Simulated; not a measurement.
Consider the redistribution: `C#C[SiH2]CCl` + `P[SiH2][GaH2]` → `P[SiH2]CCl` + `C#C[SiH2][GaH2]`.

Isolated molecules relaxed with PBE0-D4/def2-TZVP; ΔE leaves out vibrations. CCSD(T)/CBS adds triple-zeta CCSD(T) − MP2 to the extrapolated MP2 energy (def2 sets, frozen cores). Functionals use def2-TZVPP. B3LYP here is the variant with VWN-RPA as its local correlation; programs differ in this. For Ga outer-core shells are correlated without core-valence functions, which leaves a few kJ/mol of doubt a bond. Scalar relativity is left out up to krypton. One conformer a species, not always the lowest.

| level | ΔE (kJ/mol) | difference from CCSD(T)/CBS |
| --- | --- | --- |
| PBE-D4 | 0.4 | -2.0 |
| r2SCAN-D4 | 1.3 | -1.1 |
| PBE0-D4 | 1.2 | -1.2 |
| B3LYP-D4 | 1.7 | -0.7 |
| ωB97X-V | 1.0 | -1.4 |
| ωB97M-V | 1.1 | -1.3 |
| B2PLYP | 2.2 | -0.2 |
| PBE | 0.7 | -1.7 |
| r2SCAN | 1.4 | -1.0 |
| PBE0 | 1.5 | -0.9 |
| B3LYP | 2.0 | -0.4 |
| HF/def2-TZVPP | 4.5 | 2.1 |
| MP2/def2-TZVPP | 2.5 | 0.1 |
| SCS-MP2/def2-TZVPP | 3.0 | 0.6 |
| CCSD/def2-TZVPP | 2.8 | 0.4 |
| CCSD(T)/def2-TZVPP | 2.5 | 0.1 |
| HF/def2-QZVPP | 4.6 | 2.2 |
| MP2/def2-QZVPP | 2.5 | 0.1 |
| SCS-MP2/def2-QZVPP | 3.1 | 0.7 |
| HF/CBS(def2) | 4.6 | 2.2 |
| MP2/CBS(def2) | 2.5 | 0.1 |
| CCSD/CBS(def2) | 2.7 | 0.3 |
| CCSD(T)/CBS | 2.4 | 0 |

Largest T1 diagnostic among the species: 0.014.

CCSD(T)/CBS has its own doubt, a few kJ/mol and more with outer-core shells, so smaller differences from it don't rank the levels.

Wall-clock times of runs on species here (9 to 10 atoms): PBE-D4/def2-TZVPP single point (4 runs), 1.8 to 4.2 s each on 2 to 4 threads; PBE0-D4/def2-TZVP vibrational analysis (3 runs), 2.4 to 3.6 min each on 2 threads. They ran on various AMD EPYC and Arm Neoverse processors. The hosts were shared, so the times are rough. The program was a development build.
